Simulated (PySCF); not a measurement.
Broadened absorption spectrum of C3H8SSi

Species: C₃H₈SSi.
Numbering: `[CH2:1]=[C:2]([CH3:3])[S:4][SiH3:5]` (hydrogens: H6, H7 on C1; H8, H9, H10 on C3; H11, H12, H13 on Si5)

Structure used (GFN2-xTB), in Å, numbered top down from 1:
```xyz
13
C3H8SSi angstrom
C     -0.5294    0.7715    0.9795
C     -0.7207   -0.0083   -0.0728
C     -2.0601   -0.5172   -0.4986
S      0.5768   -0.5706   -1.1489
Si     2.4294   -0.0464   -0.1990
H     -1.3623    1.0765    1.5906
H      0.4385    1.1345    1.2774
H     -2.0964   -1.6002   -0.3860
H     -2.2277   -0.2902   -1.5498
H     -2.8498   -0.0684    0.0984
H      2.5615    1.4055   -0.1525
H      3.3976   -0.6568   -1.0926
H      2.4382   -0.6295    1.1366
```

Theory: TDDFT PBE0/def2-SVPD, vertical, gas phase, core orbitals frozen in the response in PySCF 2.14.0, density-fitted response routines.

Computed states:

```
state  E (eV)       f
   S1    5.35  0.0091
   S2    5.67  0.0036
   S3    5.80   0.163
   S4    6.13  0.0007
   S5    6.65  0.0087
   S6    6.72  0.0014
```

Each state is given a Gaussian of 0.3 eV full width at half maximum, with ε(max) = 2.175×10⁸ f / Δν̃ (Δν̃ the width in cm⁻¹). The cross-section is σ = 3.8235×10⁻²¹ ε cm², given in Mb (10⁻¹⁸ cm²). The width is an assumption, not a result. The curve ends short of the highest state used, and states not computed would add to its high-energy end.

(1) Give the broadened spectrum and its maxima.

(2) Does any computed singlet lie in the visible range?

(3) Coming from long wavelengths, where does ε first pass 100 L mol⁻¹ cm⁻¹?

(4) On this curve, what absorbance would a 10⁻³ mol/L sample give at 222 nm over a 1 cm path?

Results:

(1) 
λ (nm), σ (Mb) and a bar:
```
    202.7       2.59 #
    203.6       4.16 ##
    204.6       6.77 ####
    205.5      10.08 #####
    206.4      14.40 ########
    207.3      19.72 ##########
    208.2      25.90 ##############
    209.2      33.38 ##################
    210.1      40.16 #####################
    211.0      46.42 ########################
    211.9      51.58 ###########################
    212.8      55.16 #############################
    213.8      56.88 ##############################
    214.7      56.28 ##############################
    215.6      53.77 ############################
    216.5      49.64 ##########################
    217.4      44.34 #######################
    218.4      37.68 ####################
    219.3      31.53 #################
    220.2      25.65 ##############
    221.1      20.35 ###########
    222.0      15.80 ########
    222.9      12.09 ######
    223.9       8.93 #####
    224.8       6.87 ####
    225.7       5.43 ###
    226.6       4.49 ##
    227.5       3.92 ##
    228.5       3.59 ##
    229.4       3.45 ##
    230.3       3.38 ##
    231.2       3.33 ##
    232.1       3.26 ##
    233.1       3.13 ##
    234.0       2.96 ##
    234.9       2.74 #
    235.8       2.48 #
    236.7       2.20 #
    237.7       1.87 #
    238.6       1.58 #
    239.5       1.30 #
    240.4       1.05 #
    241.3       0.83 
    242.3       0.63 
    243.2       0.48 
    244.1       0.35 
    245.0       0.26 
    245.9       0.18 
    246.8       0.13 
    247.8       0.09 
    248.7       0.06 
    249.6       0.04 
    250.5       0.03 
    251.4       0.02 
    252.4       0.01 
    253.3       0.01
```

Maxima: 214 nm (5.79 eV), ε about 15000, made up of S3 (99%) (ε in L mol⁻¹ cm⁻¹; maxima over ε = 5, shares over 10%).

(2) No computed singlet lies in the visible range (380 to 750 nm); the lowest, at 232 nm, stands 2.08 eV above its violet end (3.26 eV).

(3) At about 244 nm (5.08 eV), 0.26 eV below S1.

(4) 222 nm is 5.585 eV, where ε is about 4100 L mol⁻¹ cm⁻¹, so A = ε c l ≈ 4.1 (Beer–Lambert, with the gas-phase spectrum and the assumed width).

One conformer stands for the species.

The TDDFT PBE0/def2-SVPD run behind this (13 atoms in its input) took 21 s of wall time on one thread of Intel Xeon Platinum 8259CL, with a peak memory of 0.73 GiB. The host was shared with other jobs, which can slow a run.
